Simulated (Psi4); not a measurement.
The Psi4 input:
```
memory 2 GB

molecule mol {
0 2
C    -0.241744    0.214389    0.004552
O     0.230380    1.315484    0.012491
O    -1.279745   -0.382174    0.007296
C     1.023874   -0.905434   -0.019249
H     1.949220   -0.345411   -0.021383
H     0.884572   -1.497373    0.876178
H     0.868348   -1.477429   -0.924909
}

set {
  basis def2-sv(p)
  reference uks
}

energy('b3lyp')
print_variables()
```

Question: Predict the total energy from B3LYP/def2-SV(P) (Psi4).

Answer: -228.2209 Eh

Question: Predict the <S^2> from B3LYP/def2-SV(P).

Answer: 0.755

Question: What dipole moment does B3LYP/def2-SV(P) give?

Answer: 2.69 D

Question: Predict the nuclear repulsion energy from B3LYP/def2-SV(P).

Answer: 113.2191 Eh

Question: What number of basis functions does B3LYP/def2-SV(P) give?

Answer: 62

The molecule is the acetyloxy radical, CH3CO2, at a GFN2-xTB geometry that wasn't relaxed with B3LYP. Its C–C bond is unusually long and its O–C–O angle unusually wide, part of the way towards CH3 + CO2. These values belong to that geometry and to the state on which the SCF converged, which isn't shown to be the lowest.
